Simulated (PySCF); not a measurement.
This PySCF input asks for the NMR shieldings of cyclo-(Me2GeO)2; the geometry comes from PBE0-D3(BJ)/def2-SVP.

```python
import basis_set_exchange as bse
import numpy as np
from pyscf import gto, dft
from pyscf.prop import nmr

atoms = """
Ge   -0.556184   -0.769979    0.902997
C    -1.103345   -2.592362    0.537963
C    -0.891677   -0.178277    2.717022
O     1.131037   -0.417497    0.341360
Ge    0.542559    0.767315   -0.897239
C     0.884518    0.187035   -2.714018
C     1.083517    2.589231   -0.519576
O    -1.144811    0.408271   -0.342265
H    -0.899834   -2.837890   -0.513053
H    -0.550135   -3.290071    1.183939
H    -2.179261   -2.712252    0.733093
H    -0.303682   -0.780504    3.425362
H    -0.611674    0.878292    2.825493
H    -1.958211   -0.292248    2.961675
H     0.295194    0.787770   -3.422365
H     0.608918   -0.870598   -2.824237
H     1.951217    0.305951   -2.955139
H     0.490239    3.291706   -1.123497
H     2.147275    2.728459   -0.762750
H     0.926772    2.811829    0.544585
"""
names = {"Ge": "pcSseg-2", "C": "pcSseg-1", "O": "pcSseg-1", "H": "pcSseg-1"}
basis = {el: gto.basis.parse(bse.get_basis(n, elements=[el], fmt="nwchem")) for el, n in names.items()}
mol = gto.M(atom=atoms, basis=basis, charge=0, verbose=0)
mf = dft.RKS(mol, xc="PBE0")
mf.grids.level = 2
mf.grids.alignment = dft.numint.BLKSIZE   # the property module wants whole blocks of grid points
mf.conv_tol = 1e-9
mf.kernel()

calc = nmr.RKS(mf)   # GIAO
C = mf.mo_coeff
Co = C[:, mf.mo_occ > 0]
resp = mf.gen_response(singlet=True, hermi=2)
def vind(x):   # induced exchange potential for any number of trial vectors
    d = np.einsum("pi,xij,qj->xpq", C, 2 * x.reshape(-1, C.shape[1], Co.shape[1]), Co, optimize=True)
    return np.einsum("xpq,pi,qj->xij", resp(d - d.transpose(0, 2, 1)), C, Co, optimize=True).ravel()
mo1, _ = nmr.rhf.solve_mo1(calc, with_cphf=vind)
sigma = calc.kernel(mo1)
for i, s in enumerate(sigma):   # ppm
    print("%2d %-2s %9.2f" % (i, mol.atom_pure_symbol(i), np.trace(s) / 3))
```

**Question.** What does it print?

**Answer.** 
```
 0 Ge   1157.08
 1 C     179.66
 2 C     179.69
 3 O     195.23
 4 Ge   1157.30
 5 C     179.67
 6 C     179.63
 7 O     195.59
 8 H      30.52
 9 H      30.67
10 H      30.70
11 H      30.67
12 H      30.51
13 H      30.70
14 H      30.66
15 H      30.51
16 H      30.71
17 H      30.66
18 H      30.71
19 H      30.52
```

These numbers come from an equivalent density-fitted implementation of the same equations, which agrees with the script to about 0.01 ppm for H and up to a few tenths of a ppm for heavy atoms, so last digits may differ.

**Question.** Turn these shieldings into chemical shifts. Scale: TMS for ¹³C (σ = 184.41 ppm) and ¹H (σ = 31.27 ppm); ¹⁷O (σ = 334.56 ppm) against H2O (reference shieldings calculated alike).

**Answer.** Averaging equivalent atoms: C 1/2/5/6: 4.7; O 3/7: 139.2; H 8/9/10/11/12/13/14/15/16/17/18/19: 0.64 ppm. No reference was computed at this level for Ge. Experimental scales use liquid or dissolved standards, which lie at an offset from isolated H2O (liquid H2O: subtract about 36 ppm).

Relativistic effects, spin–orbit coupling among them, are left out; they matter for Ge and for the light atoms bonded to it.

Size and cost of the density-fitted run: 288 basis functions; peak memory 2.3 GiB.

Timing: the PBE0/pcSseg-1 Ge:pcSseg-2 NMR shielding run behind this (20 atoms in its input) took 56 s (wall time) on 2 threads of Intel Xeon Platinum 8581C. The host was shared with other jobs, which can slow a run.
